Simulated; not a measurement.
```yaml
crystal:
  periodic: [false, false, false]
  atoms:
    - {symbol: S, position_ang: [-0.290847, -1.164980, -0.483707]}
    - {symbol: Se, position_ang: [-0.811112, 0.748863, -0.152332]}
    - {symbol: Se, position_ang: [1.303503, 0.336498, 0.345678]}
basis:
  gaussian: {orbitals: 6-31G}
total_charge: 1
magnetization: {spin_polarized: true, initial_magnetization: 1}
hamiltonian: {xc: {name: wPBEh}}
relax: {f_tol: 0.001, max_steps: 2}
```

```sh
$ dft run in.yaml --threads 4 --pin off --events-out ev --progress --plain --max-ram 3916MiB
```

Problem. Predict how the program answers.

Solution. The SCF steps converged, but the relaxation ran out of steps. The relaxation is allowed too few steps for its threshold.
```
Functional definition: wPBEh
737 factors; integrals over basis functions are off by at most 1.6e-4 eV
59 factors; integrals over basis functions are off by at most 3.6e-7 eV
mean field evaluation 1: about -141481.7492 eV, gradient 1.3e1 eV
mean field evaluation 2: about -141473.3022 eV, gradient 3.5e1 eV
mean field evaluation 4: about -141483.0250 eV, gradient 1.9e0 eV
mean field evaluation 8: about -141483.0909 eV, gradient 2.3e-1 eV
mean field evaluation 16: about -141483.0915 eV, gradient 3.1e-4 eV
mean field evaluation 32: about -141483.0913 eV, gradient 1.6e-1 eV
mean field -141483.09154530 eV, -5199.4077136061 hartree, gradient 1.4e-5 eV, S^2 0.751527; 5 other end points of the search recorded, 0 dependent functions left out
reference -141483.09157428 eV, -5199.4077146709 hartree; 42, 41 occupied and 29, 30 virtual orbitals, 737 factors
relax step   1: F+E_penalty+E_count = -141483.09154530 eV  Δ(F+E_penalty+E_count) = +0.000e0 eV  max|allowed force component| = 7.120e0 eV/Å  Δτ_max = 0.0000 Å  (125 SCF iters, accepted)
737 factors; integrals over basis functions are off by at most 2.5e-4 eV
59 factors; integrals over basis functions are off by at most 3.8e-7 eV
mean field evaluation 64: about -141484.3274 eV, gradient 8.8e-6 eV
mean field -141484.32744199 eV, -5199.4531319714 hartree, gradient 4.6e-6 eV, S^2 0.754334; 0 other end points of the search recorded, 0 dependent functions left out
reference -141484.32747129 eV, -5199.4531330482 hartree; 42, 41 occupied and 29, 30 virtual orbitals, 737 factors
relax step   2: F+E_penalty+E_count = -141484.32744199 eV  Δ(F+E_penalty+E_count) = -1.236e0 eV  max|allowed force component| = 5.114e-1 eV/Å  Δτ_max = 0.1996 Å  (63 SCF iters, accepted)
Error: geometry relaxation did not converge after 2 steps: max|allowed force component| = 5.11e-1 eV/Å (threshold 1.0e-3). Raise `relax.max_steps` over both its present limit and 2, loosen `relax.f_tol`, or start from a geometry closer to equilibrium. Where this run's directory can be resumed (`checkpoint.write`), a resume goes on for up to `relax.max_steps` more
```

Timing: the run behind this (3 atoms in its input) lasted 6.5 s of wall time on 4 threads of Arm Neoverse V1. The host was shared, so the time is rough. The program was a development build.
